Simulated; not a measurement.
The astatine ion At43+, configuration [Kr] 4d6 (the NIST ground configuration).

Method: Dirac Kohn-Sham, exchange-only PBE, spin-unpolarised, spherical densities, finite nucleus; open shells fill j = l - 1/2 first; Fermi nuclear charge, rms radius 5.5391 fm; computed with a radial shooting solver on a logarithmic mesh with Libxc functionals.

Energy parts (hartree):
total: -21725.0371
kinetic: 25831.8409
electron-nucleus: -52090.6433
Hartree: 4865.6438
exchange: -331.8785

Orbitals (lengths in bohr, moments of r in powers of bohr; <r^-3> diverges for s and p1/2; r(max) is where P^2 peaks):
| orbital | occ. | eigenvalue (hartree) | <r^2> | r(max) | <r^-3> | <r^4> |
|---|---|---|---|---|---|---|
| 1s1/2 | 2 | -3588.757 | 0.0003254 | 0.009301 | - | 2.958e-07 |
| 2s1/2 | 2 | -709.8342 | 0.004854 | 0.05456 | - | 0.00004165 |
| 2p1/2 | 2 | -685.7586 | 0.003394 | 0.03965 | - | 0.00002432 |
| 2p3/2 | 4 | -590.2137 | 0.004568 | 0.04771 | 26580 | 0.00004093 |
| 3s1/2 | 2 | -226.8154 | 0.03088 | 0.1530 | - | 0.001436 |
| 3p1/2 | 2 | -216.0360 | 0.02791 | 0.1422 | - | 0.001229 |
| 3p3/2 | 4 | -194.0508 | 0.03382 | 0.1581 | 6527 | 0.001774 |
| 3d3/2 | 4 | -176.6577 | 0.02557 | 0.1224 | 1148 | 0.001134 |
| 3d5/2 | 6 | -172.0164 | 0.02714 | 0.1266 | 922.9 | 0.001262 |
| 4s1/2 | 2 | -100.2960 | 0.1272 | 0.3292 | - | 0.02258 |
| 4p1/2 | 2 | -95.53992 | 0.1252 | 0.3242 | - | 0.02229 |
| 4p3/2 | 4 | -88.70258 | 0.1445 | 0.3504 | 2089 | 0.02946 |
| 4d3/2 | 4 | -81.16351 | 0.1369 | 0.3339 | 360.5 | 0.02750 |
| 4d5/2 | 2 | -79.74362 | 0.1423 | 0.3411 | 286.4 | 0.02960 |
| 5s1/2 | 0 | -56.04656 | 0.3841 | 0.6005 | - | 0.1974 |
| 5p1/2 | 0 | -53.79493 | 0.3899 | 0.6040 | - | 0.2051 |
| 5p3/2 | 0 | -50.96242 | 0.4344 | 0.6410 | 882.1 | 0.2537 |

The highest occupied level is 4d5/2 at -2169.9 eV. Summed over all electrons, <r^2> = 2.468 bohr^2, which gives a Langevin (diamagnetic) susceptibility term of -1.95 x 10^-6 cm^3/mol. The density falls to 0.001 e/bohr^3 at r = 0.96 bohr. For comparison, the ionisation energy in NIST's Atomic Spectra Database is 2203 eV (theoretical). In exact Kohn-Sham theory the highest level is minus the ionisation energy, but local and semilocal functionals leave it too shallow, through self-interaction and a potential that decays too fast; potentials with the right tail come closer.

Beside tabulated values, note that spin-unpolarised runs miss the spin-polarisation part of the exchange energy of open shells.

Cost: the calculation behind this took 0.11 s on one thread (processor not recorded).
